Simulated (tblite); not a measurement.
Compound: C8H7N.
SMILES with atom numbers: `[CH:1]#[C:2][c:3]1[n:4][cH:5][cH:6][cH:7][c:8]1[CH3:9]` (hydrogens: H10 on C1; H11 on C5; H12 on C6; H13 on C7; H14, H15, H16 on C9)

Computed with GFN2-xTB (tblite), gas phase: Langevin dynamics at 300 K from the optimised GFN2-xTB geometry, time step 0.5 fs, friction 0.01 fs⁻¹, 2000 steps.

Start geometry:
```
atom  x, y, z in Å
C1     -2.151    2.384    0.055
C2     -1.177    1.686   -0.021
C3     -0.039    0.842   -0.104
N4      1.123    1.426   -0.378
C5      2.202    0.674   -0.464
C6      2.186   -0.701   -0.282
C7      0.973   -1.309    0.004
C8     -0.178   -0.542    0.101
C9     -1.512   -1.142    0.406
H10    -2.996    3.004    0.118
H11     3.119    1.202   -0.690
H12     3.093   -1.280   -0.362
H13     0.920   -2.379    0.154
H14    -1.923   -0.707    1.317
H15    -2.214   -0.929   -0.400
H16    -1.433   -2.219    0.533
```

The statistics below take the 31 frames saved every 25 fs from 250 to 1000 fs; their kinetic temperature (all 3N coordinates) averages 302 K.

**Question.** How do the bond lengths spread?

**Answer.** 
| bond | start (Å) | mean (Å) | standard deviation (Å) | shortest (Å) | longest (Å) |
| --- | --- | --- | --- | --- | --- |
| C1≡C2 | 1.200 | 1.202 | 0.010 | 1.186 | 1.220 |
| C2–C3 | 1.420 | 1.420 | 0.027 | 1.369 | 1.469 |
| C3–N4 | 1.329 | 1.335 | 0.028 | 1.277 | 1.386 |
| N4–C5 | 1.318 | 1.325 | 0.016 | 1.291 | 1.357 |
| C5–C6 | 1.387 | 1.386 | 0.021 | 1.346 | 1.430 |
| C6–C7 | 1.387 | 1.389 | 0.035 | 1.333 | 1.467 |
| C7–C8 | 1.386 | 1.386 | 0.021 | 1.344 | 1.440 |
| C8–C9 | 1.495 | 1.503 | 0.041 | 1.411 | 1.580 |
| C3–C8 | 1.406 | 1.415 | 0.036 | 1.356 | 1.505 |
| C1–H10 | 1.050 | 1.053 | 0.027 | 1.000 | 1.117 |
| C5–H11 | 1.082 | 1.087 | 0.037 | 1.025 | 1.168 |
| C6–H12 | 1.079 | 1.079 | 0.019 | 1.029 | 1.112 |
| C7–H13 | 1.082 | 1.086 | 0.022 | 1.043 | 1.126 |
| C9–H14 | 1.090 | 1.092 | 0.034 | 1.030 | 1.154 |
| C9–H15 | 1.090 | 1.092 | 0.029 | 1.034 | 1.147 |
| C9–H16 | 1.088 | 1.093 | 0.030 | 1.041 | 1.196 |

**Question.** Give the same statistics for bond angles, one of each kind among heavy atoms.

**Answer.** 
```json
{"angle": "C1–C2–C3", "start (°)": "179.0", "mean (°)": "169.8", "standard deviation (°)": "5.4", "smallest (°)": "154.4", "largest (°)": "177.9"}
{"angle": "C2–C3–N4", "start (°)": "116.9", "mean (°)": "116.6", "standard deviation (°)": "3.1", "smallest (°)": "109.6", "largest (°)": "123.5"}
{"angle": "C2–C3–C8", "start (°)": "119.8", "mean (°)": "120.2", "standard deviation (°)": "3.7", "smallest (°)": "114.3", "largest (°)": "127.6"}
{"angle": "N4–C3–C8", "start (°)": "123.3", "mean (°)": "122.9", "standard deviation (°)": "2.5", "smallest (°)": "117.8", "largest (°)": "129.3"}
{"angle": "C3–N4–C5", "start (°)": "118.6", "mean (°)": "118.4", "standard deviation (°)": "2.7", "smallest (°)": "111.7", "largest (°)": "123.7"}
{"angle": "N4–C5–C6", "start (°)": "123.2", "mean (°)": "123.1", "standard deviation (°)": "3.1", "smallest (°)": "117.0", "largest (°)": "129.1"}
{"angle": "C5–C6–C7", "start (°)": "118.2", "mean (°)": "118.0", "standard deviation (°)": "2.4", "smallest (°)": "112.9", "largest (°)": "123.6"}
{"angle": "C6–C7–C8", "start (°)": "119.8", "mean (°)": "120.0", "standard deviation (°)": "2.0", "smallest (°)": "114.9", "largest (°)": "124.2"}
{"angle": "C7–C8–C9", "start (°)": "122.2", "mean (°)": "121.7", "standard deviation (°)": "3.0", "smallest (°)": "113.7", "largest (°)": "127.1"}
{"angle": "C3–C8–C7", "start (°)": "116.9", "mean (°)": "116.6", "standard deviation (°)": "2.3", "smallest (°)": "111.5", "largest (°)": "121.7"}
{"angle": "C3–C8–C9", "start (°)": "120.9", "mean (°)": "121.3", "standard deviation (°)": "2.8", "smallest (°)": "117.6", "largest (°)": "130.7"}
```

**Question.** How far does each atom move about its mean position (frames aligned on the start, all atoms weighted alike), and what rms force does it feel?

**Answer.** 
| atom | rms displacement (Å) | rms force (eV/Å) |
| --- | --- | --- |
| C1 | 0.21 | 1.82 |
| C2 | 0.14 | 1.16 |
| C3 | 0.12 | 2.08 |
| N4 | 0.14 | 1.44 |
| C5 | 0.09 | 1.81 |
| C6 | 0.09 | 2.01 |
| C7 | 0.11 | 1.72 |
| C8 | 0.10 | 2.29 |
| C9 | 0.11 | 2.04 |
| H10 | 0.33 | 1.03 |
| H11 | 0.16 | 1.23 |
| H12 | 0.18 | 0.78 |
| H13 | 0.21 | 0.83 |
| H14 | 0.62 | 1.16 |
| H15 | 0.68 | 1.03 |
| H16 | 0.57 | 0.95 |

The displacements run from 0.09 to 0.68 Å, the largest at H15.

The run is classical and short, so these are rough statistics of one trajectory.

What follows is the cost of the whole dynamics run. On Arm Neoverse V2, one thread, no GPU, shared host with 32 logical CPUs at a one-minute load of 15, this took 9.8 s wall and 0.18 GiB of memory at its peak.
